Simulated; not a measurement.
**Redistribution: CH6O3Si + CH8O2Si2 → CH8O3Si2 + SiH(CH3)(OH)2**

Species: CH6O3Si `CO[SiH](O)O`, singlet; CH8O2Si2 `C[SiH](O)O[SiH3]`, singlet; CH8O3Si2 `CO[SiH](O)O[SiH3]`, singlet; SiH(CH3)(OH)2, singlet. The partners trade H for SiH3; both sit on O, so the bond types are kept.

Shapes, held fixed at every level: PBE0-D4/def2-TZVP. Flexible molecules stand in one conformer, not always the lowest. Programs: an electronic-structure code. Electronic energies: no zero-point or thermal term.

| level | kind | ΔE (kJ/mol) | less CCSD(T)/CBS estimate |
| --- | --- | --- | --- |
| PBE-D4/def2-TZVPP | GGA | +1.2 | +0.3 |
| B3LYP-D4/def2-TZVPP | global hybrid | +1.0 | +0.1 |
| PBE0-D4/def2-TZVPP | global hybrid | +1.2 | +0.3 |
| wB97X-V/def2-TZVPP | range-separated hybrid | +1.0 | +0.1 |
| MP2/def2-TZVPP | perturbation theory | +1.0 | +0.1 |
| CCSD(T)/def2-TZVPP | coupled cluster or CI | +0.8 | -0.1 |
| CCSD/def2-TZVPP | coupled cluster or CI | +0.8 | -0.1 |
| CCSD(T)/CBS estimate | coupled cluster or CI | +0.9 | 0.0 |

The highest level, CCSD(T)/CBS estimate, gives ΔE = +0.9 kJ/mol; the levels span +0.8 to +1.2. That is about zero within the method's error. The column of differences is taken from that level and isn't an error. No measured value is set beside it here. The CBS estimate extrapolates MP2 from def2-TZVPP and def2-QZVPP and adds CCSD(T) − MP2 in the triple-zeta set, cores frozen.

Cost: 22 of the runs behind this (inputs of 10 to 14 atoms) needed 1.9 s to 2.6 min of wall time each (median 6.3 s), on 2 to 4 threads of AMD EPYC 7R13 (where recorded), plus one NVIDIA H100 GPU for 10 of the runs. Some hosts and some GPUs were shared, so the times are rough. The program was a development build.
